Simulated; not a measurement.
The structure below was handed to an optimiser as a first guess. Si(Me)(OMe)3, multiplicity 1.

```xyz
20

C     -2.3802    -1.2546    -0.5139
O     -1.5016    -0.1956    -0.6354
Si     0.0319    -0.0221    -0.0532
C      0.0104     0.0028     1.8644
O      0.6065     1.3712    -0.7228
C      0.0699     2.6615    -0.6226
O      0.8640    -1.1963    -0.6469
C      2.2921    -1.4063    -0.5292
H     -1.8870    -2.1709    -0.9558
H     -2.6140    -1.4557     0.5069
H     -3.2854    -1.0558    -1.0988
H     -0.6763     0.8281     2.2073
H      1.0190     0.2530     2.2513
H     -0.3384    -0.9407     2.2609
H     -0.9013     2.6838    -1.0086
H      0.7724     3.3144    -1.1989
H      0.0268     3.0221     0.4132
H      2.7983    -0.5790    -0.9842
H      2.5247    -2.3294    -1.0518
H      2.5682    -1.5304     0.5181
```
Charge 0, spin multiplicity 1.

The numbers are results of PBE0/def2-SVP, unrestricted, not measurements.

After 51 energy evaluations the energy has fallen by 12.0 kcal/mol and the intended bonds are there, in a shape that is tetrahedral. The end point (C1): minimum.

Final geometry:
Distances (Å): C1–O2 1.400, C1–H9 1.103, C1–H10 1.105, C1–H11 1.102, O2–Si3 1.651, Si3–C4 1.854, Si3–O5 1.651, Si3–O7 1.663, C4–H12 1.100, C4–H13 1.101, C4–H14 1.101, O5–C6 1.403, C6–H15 1.103, C6–H16 1.105, C6–H17 1.101, O7–C8 1.398, C8–H18 1.105, C8–H19 1.101, C8–H20 1.106; angles (°): O2–C1–H9 111.9, O2–C1–H10 111.5, O2–C1–H11 109.0, H9–C1–H10 108.3, H9–C1–H11 108.4, H10–C1–H11 107.7, C1–O2–Si3 127.7, O2–Si3–C4 114.1, O2–Si3–O5 107.4, O2–Si3–O7 104.6, C4–Si3–O5 106.7, C4–Si3–O7 112.0, O5–Si3–O7 112.0, Si3–C4–H12 110.2, Si3–C4–H13 111.2, Si3–C4–H14 111.1, H12–C4–H13 107.8, H12–C4–H14 108.3, H13–C4–H14 108.2, Si3–O5–C6 125.0, O5–C6–H15 111.6, O5–C6–H16 111.8, O5–C6–H17 108.8, H15–C6–H16 108.0, H15–C6–H17 108.4, H16–C6–H17 108.1, Si3–O7–C8 126.0, O7–C8–H18 112.2, O7–C8–H19 109.0, O7–C8–H20 112.2, H18–C8–H19 107.9, H18–C8–H20 107.8, H19–C8–H20 107.6.

No other multiplicity that converged ends lower. At the end point <S²> = 0.00. Bonds are judged by distance (1.2 times the sum of covalent radii, 1.32 for bridging hydrogen, 1.5 where pieces are held stiffly; atoms across a flat four-ring of two O, N, S or halogen bridges, and doubly bridged s-block atoms, are not joined).
